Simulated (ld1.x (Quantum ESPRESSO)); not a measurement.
## PBE ultrasoft dataset for antimony, fully relativistic all-electron reference.

- Element: Sb
- Generator: ld1.x (Quantum ESPRESSO) 7.5
- Type: ultrasoft
- Functional: PBE
- Relativity: fully relativistic
- Frozen core: [Ar] 3d10
- Valence charge: 23
- Reference configuration: 4s2 4p6 4d10 5s2 5p3
- Partial waves: 4s (bound): rcut 1.30, rcutus 1.65 bohr; 5s (bound): rcut 1.30, rcutus 1.65 bohr; 4p (bound): rcut 1.40, rcutus 1.60 bohr; 5p (bound): rcut 1.40, rcutus 1.60 bohr; 4d (bound): rcut 0.70, rcutus 0.90 bohr; 4d channel at -1.2 Ry: rcut 0.70, rcutus 0.90 bohr
- Local potential: all-electron potential smoothed inside 1.10 bohr (lloc = -1)
- Core correction: none
- Augmentation charge: built from norm-conserving waves at rcut, not smoothed further

Open shells are filled in proportion to 2j + 1 (rel_dist='average').

All-electron outer shells of the reference configuration (PBE, scalar-relativistic, ld1.x):

```json
{"shell": "3p", "level (eV)": "-750.40", "outermost node (bohr)": "0.13", "outermost maximum (bohr)": "0.29"}
{"shell": "3d", "level (eV)": "-515.87", "outermost node (bohr)": "–", "outermost maximum (bohr)": "0.24"}
{"shell": "4s", "level (eV)": "-148.83", "outermost node (bohr)": "0.39", "outermost maximum (bohr)": "0.73"}
{"shell": "4p", "level (eV)": "-101.79", "outermost node (bohr)": "0.39", "outermost maximum (bohr)": "0.76"}
{"shell": "4d", "level (eV)": "-33.51", "outermost node (bohr)": "0.38", "outermost maximum (bohr)": "0.84"}
{"shell": "5s", "level (eV)": "-12.83", "outermost node (bohr)": "0.95", "outermost maximum (bohr)": "1.90"}
{"shell": "5p", "level (eV)": "-4.83", "outermost node (bohr)": "1.04", "outermost maximum (bohr)": "2.35"}
```

Problem. Does the generator finish with these settings?

Solution. No. ld1.x (Quantum ESPRESSO) 7.5 stopped with "chargeps: negative rho": the pseudo-density turned negative during the self-consistent test, most likely because a state had been found with a wrong node count and its wave set to zero before. Before that it printed "Warning: n=2, l=1 expected 0 nodes, found 1".

Time and hardware: the calculation behind this lasted 0.81 s of wall time on one thread (processor not recorded).
